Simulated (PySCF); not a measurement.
```xyz
5

Co    -0.1346     0.1041    -0.2958
O     -1.4017    -1.0526    -0.1291
H     -2.2864    -1.1410     0.2333
O      1.1337     1.2600    -0.4582
H      2.0145     1.3525    -0.8291
```

Charge 0, multiplicity 4.

Question: Give the Mulliken and meta-Löwdin atomic charges from r2SCAN-D4/def2-TZVP // r2SCAN-D4/def2-SVP in PySCF 2.14.0.

Answer: 
```csv
atom,Mulliken (e),meta-Löwdin (e)
Co1,0.75,1.05
O2,-0.70,-0.88
H3,0.33,0.36
O4,-0.70,-0.88
H5,0.33,0.36
```
